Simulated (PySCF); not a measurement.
ClH6NSi3, SMILES Cl[SiH]1[SiH2]N[SiH2]1. Heavy atoms are numbered as in [Cl:1][SiH:2]1[SiH2:3][NH:4][SiH2:5]1. Hydrogens are named by the atom that carries them.

Geometry: PBE0-D3(BJ)/def2-SVP. The structure was generated by enumeration, and PubChem lists no compound with its InChIKey, so it may never have been made.

Calculation: PBE/def2-TZVP run with PySCF.

ESP charges are fitted to the potential on shells at 1.4 to 2.0 van der Waals radii. Atomic charges (e), one atom of each kind:

| atom | ESP fit | meta-Löwdin | Mulliken | Löwdin | IAO |
|---|---|---|---|---|---|
| Cl1 | -0.10 | -0.27 | -0.22 | 0.21 | -0.29 |
| Si2 (SiH) | -0.06 | 0.28 | 0.19 | -0.18 | 0.33 |
| Si3 (SiH2) | 0.37 | 0.46 | 0.20 | 0.08 | 0.57 |
| N4 (NH) | -0.64 | -0.74 | -0.45 | -0.19 | -0.89 |
| H on Si2 | 0.03 | -0.05 | 0.00 | -0.02 | -0.08 |
| H on Si3 | -0.08 | -0.09 | -0.03 | -0.04 | -0.12 |
| H on N4 | 0.35 | 0.24 | 0.20 | 0.16 | 0.27 |

Computed Mayer and Wiberg (Löwdin basis) orders of the bonds:
| bond | Mayer | Wiberg |
|---|---|---|
| Cl1–Si2 | 1.13 | 1.83 |
| Si2–Si3 | 0.91 | 1.06 |
| Si3–N4 | 1.13 | 1.40 |
| Si2–Si5 | 0.91 | 1.06 |
| N4–Si5 | 1.13 | 1.40 |
